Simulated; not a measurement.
Reactions of C₄H₈O (`CCC(C)=O`).

Isolated molecules relaxed with PBE0-D4/def2-TZVP; ΔE leaves out vibrations. CCSD(T)/CBS is the MP2 limit (def2-TZVPP, def2-QZVPP) plus CCSD(T) − MP2 in def2-TZVPP, frozen cores. This one scheme is used for every species. One conformer a species, not always the lowest.

(1) Order these by ΔE at CCSD(T)/CBS, lowest first. (Estimate.)
A. `CCC(C)=O` + `CCN` → `CCNC` + `CCC=O`
B. `CCC(C)=O` + H₂ → `CC(C)=O` + CH₄
C. `CCC(C)=O` + `O[SiH3]` → `CC(=O)O[SiH3]` + `CC`
D. `CCC(C)=O` → `CC1COC1`
E. `CCC(C)=O` + `FCF` → `CC(=O)C(F)F` + `CC`
F. `CCC(C)=O` → `OCC1CC1`
G. `CCC(C)=O` → `C=C(C)CO`

Largest T1 diagnostic: 0.014, for `CC(=O)O[SiH3]`.

Answers

(1) B (-15.7 kcal/mol), C (-8.4 kcal/mol), E (+2.1 kcal/mol), A (+14.4 kcal/mol), G (+17.1 kcal/mol), F (+25.1 kcal/mol), D (+29.4 kcal/mol).

Wall times of runs on species here: CCSD(T)/def2-TZVPP single point (15 runs), 0.1 s to 3.6 min each. They ran on 2 to 4 threads of various Arm Neoverse and Intel Xeon processors (where recorded). Some shared hosts; development build.
